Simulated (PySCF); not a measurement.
CH$_{5}$GaO (SMILES [CH3][GaH][OH]), singlet, at a GFN2-xTB geometry (such geometries of metal compounds can be far from the true shape).

Input for PySCF:
```python
from pyscf import gto, scf, dft, solvent

mol = gto.M(
    atom='''
Ga   -0.290153   -0.177846   -0.109741
H    -1.553897   -0.973149   -0.579071
C     0.310648    1.707726   -0.515701
H     1.297377    1.666683   -0.980659
H     0.406233    2.253248    0.424923
H    -0.371984    2.245519   -1.172920
O     0.791284   -1.015016    0.925255
H     1.022859   -1.805304    1.401871
''',
    basis='6-31g',
    charge=0,
    spin=0,
    verbose=4,
)

mf = dft.RKS(mol)
mf.xc = 'b3lyp'
mf = mf.PCM()
mf.with_solvent.method = 'IEF-PCM'
mf.with_solvent.eps = 7.4257
mf.with_solvent.r_probe = 0.5
mf.kernel()
```

Task: Give the Mulliken (on the basis functions themselves) charges in atom order at the level B3LYP/6-31G, IEF-PCM(tetrahydrofuran) run with PySCF.

Result: Ga1 0.70, H2 -0.10, C3 -0.66, H4 0.16, H5 0.16, H6 0.16, O7 -0.82, H8 0.40

Task: Give the HOMO energy at the level B3LYP/6-31G, IEF-PCM(tetrahydrofuran).

Result: -7.15 eV

Task: Predict the HOMO-LUMO gap from B3LYP/6-31G, IEF-PCM(tetrahydrofuran).

Result: 6.53 eV
